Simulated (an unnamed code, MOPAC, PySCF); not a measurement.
Constitutional and geometric isomers with formula C2H4S2. All species are isolated molecules in the gas phase. One relaxed conformer stands for each flexible species; it need not be the lowest. Strings in code marks are SMILES.

Quantity: electronic energy of isomers of C2H4S2 relative to `CC(=S)S` (S–C–S–H torsion 0°), in kcal/mol. The restricted reference of `CC(=S)S`, `CSC=S` and `S/C=C/S` is unstable towards unrestricted orbitals. Semi-empirical values (MOPAC) are differences of heats of formation.

Level 1: frozen-core MP2/cc-pVTZ // PBE-D3(BJ)/def2-TZVP (unnamed code)
Level 2: M06-2X/6-31G* // PBE-D3(BJ)/def2-TZVP (PySCF)
Level 3: PBE/6-31G* // PBE-D3(BJ)/def2-TZVP (PySCF)
Level 4: PM3 // PBE-D3(BJ)/def2-TZVP (MOPAC)

```tsv
species	level 2	level 3	level 4
`CSC=S` (C–S–C–S torsion 180°)	4.44	3.37	1.05
`C1SCS1`	8.76	11.6	-8.37
`S/C=C/S` (H–S–C–C torsion 180°, C–C–S–H torsion 0°)	16.1	17.5	-12.3
```

What does level 1 give for each, and how far do the other levels lie from it on average?


- `CSC=S` (C–S–C–S torsion 180°): 6.22
- `C1SCS1`: 10.7
- `S/C=C/S` (H–S–C–C torsion 180°, C–C–S–H torsion 0°): 13.9
Mean absolute difference from level 1, which has limits of its own, over these rows (drawn at random from the members that have all these levels): level 2 1.94 kcal/mol, level 3 2.47 kcal/mol, level 4 16.8 kcal/mol.
